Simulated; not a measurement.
Reaction (formal loss of a carbene): `CCB(C)O` → `[CH2]` (triplet) + `CCBO`

Gas-phase electronic energies from the program, PBE0-D4/def2-TZVP geometries. CCSD(T)/CBS is the MP2 limit (def2-TZVPP, def2-QZVPP) plus CCSD(T) − MP2 in def2-TZVPP, frozen cores. This one scheme is used for every species. Triplets are unrestricted, without spin–orbit coupling. Each species was taken in one conformer, which may not be the lowest.

`CCB(C)O`:

```xyz
14

C    -0.221   -0.137   -1.935
C    -0.694    0.086   -0.504
B     0.409    0.030    0.626
C     0.045    0.133    2.149
O     1.726   -0.130    0.313
H     0.516    0.614   -2.239
H    -1.040   -0.079   -2.655
H     0.241   -1.122   -2.059
H    -1.195    1.060   -0.421
H    -1.480   -0.637   -0.247
H     0.905    0.388    2.772
H    -0.328   -0.839    2.493
H    -0.759    0.849    2.339
H     1.876   -0.216   -0.633
```

`[CH2]` (triplet):

Cartesian coordinates in Å:
```
C 0.216 -0.027 0.169
H 0.272 -0.686 -0.683
H -0.489 0.713 0.514
```

`CCBO`:

Z-matrix (Å, degrees):
```
C
C 1 1.528
H 1 1.093 2 111.4
H 1 1.092 2 111.9 3 120.3
H 1 1.093 2 111.0 3 -119.3
B 2 1.569 1 114.3 3 64.5
H 2 1.098 1 110.4 3 -62.4
H 2 1.101 1 108.7 3 -177.6
O 6 1.355 2 123.5 1 -141.1
H 6 1.202 2 121.4 1 40.3
H 9 0.962 6 113.1 2 1.8
```

```
          species  SCS-MP2/def2-TZVPP energy (Eh)
        `CCB(C)O`                      -219.42704
`[CH2]` (triplet)                       -39.05647
           `CCBO`                      -180.18499
```

(1) Work out ΔE.

Largest T1 diagnostic among the species: 0.011.

Answers

(1) ΔE = (-39.05647) + (-180.18499) − (-219.42704) = 0.18558 Eh = +116.5 kcal/mol. CCSD(T)/CBS gives +116.8 kcal/mol.

Leaving LDA and LC-ωPBE aside and taking each functional with its dispersion term where it has one, the values, not all of them listed here, spread over 7.7 kcal/mol, from r2SCAN0-D4 to ωB97X-V. LDA lies +18.9 kcal/mol from PBE without D4. From PBE to PBE0 (25 % exact exchange), in def2-TZVPP and without D4, ΔE moves by −1.7 kcal/mol. At CCSD(T), def2-SVP lies −5.1 kcal/mol from the extrapolated value and def2-TZVPP −2.8 kcal/mol.

Wall-clock times of runs on species here (3 to 14 atoms): LC-wPBE/def2-TZVPP single point, 0.55 s on 2 threads; r2SCAN0-D4/def2-TZVPP single point (3 runs), 0.81 to 9.5 s each on 2 to 4 threads; CCSD(T)/def2-SVP single point (3 runs), 0.46 to 8.1 s each on 2 to 4 threads; wB97X-V/def2-TZVPP single point (3 runs), 0.96 to 15 s each on 2 to 4 threads; MP2/def2-QZVPP single point (2 runs), 31 to 40 s each on 2 to 4 threads; PBE0-D4/def2-TZVP vibrational analysis (3 runs), 1.9 s to 4 min each on 2 to 4 threads. They ran on AMD EPYC 7R13 or Arm Neoverse V2 (where recorded). Some hosts were shared with other jobs. The program was a development build.
